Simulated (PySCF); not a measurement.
Geometries of 2 isomers of C2H6F3GeN, from PySCF 2.14.0, PBE0-D3(BJ)/def2-SVP geometry optimisation, gas phase. One conformer each, no zero-point energy, no frequencies.

Question: Which is lower in electronic energy at this level?
A.
```xyz
13
angstrom
N      1.771    0.138    0.966
C      1.282    0.566   -0.328
Ge    -0.290   -0.436   -0.978
C     -1.752   -0.029    0.324
F     -2.867   -0.734    0.107
F     -1.362   -0.290    1.590
F     -2.089    1.270    0.288
H      2.060   -0.838    0.950
H      1.046    0.216    1.676
H      2.088    0.503   -1.077
H      1.003    1.632   -0.284
H     -0.049   -1.953   -0.875
H     -0.834   -0.061   -2.369
```
B.
```xyz
13
angstrom
N      1.912    0.624    0.894
Ge     0.968    0.651   -0.676
C     -0.580   -0.589   -0.733
C     -1.530   -0.429    0.413
F     -2.005    0.822    0.493
F     -2.588   -1.243    0.322
F     -0.936   -0.696    1.589
H      2.388   -0.256    1.076
H      1.350    0.851    1.711
H      1.925    0.212   -1.797
H      0.457    2.083   -0.894
H     -1.136   -0.418   -1.667
H     -0.221   -1.628   -0.740
```

Answer: B. That is `[CH2](C(F)(F)F)[GeH2][NH2]`, 24.8 kcal/mol below the other.

```
                  SMILES                         atoms numbered as above       E (Eh)  relative (kcal/mol)  relative (kJ/mol)  dipole (D)
[NH2][GeH2][CH2]C(F)(F)F  [NH2:1][GeH2:2][CH2:3][C:4]([F:5])([F:6])[F:7]  -2509.85448                  0.0                0.0        1.68
  N[CH2][GeH2][C](F)(F)F  [NH2:1][CH2:2][GeH2:3][C:4]([F:5])([F:6])[F:7]  -2509.81499                 24.8              103.7        1.93
```

Time and hardware: of two timed runs behind this (PBE0-D3(BJ)/def2-SVP geometry optimisation; inputs of 13 atoms), the shorter took 99 s of wall time and the longer 4.2 min, on one thread of Arm Neoverse N1 or Arm Neoverse V1. The hosts were shared, so the times are rough.
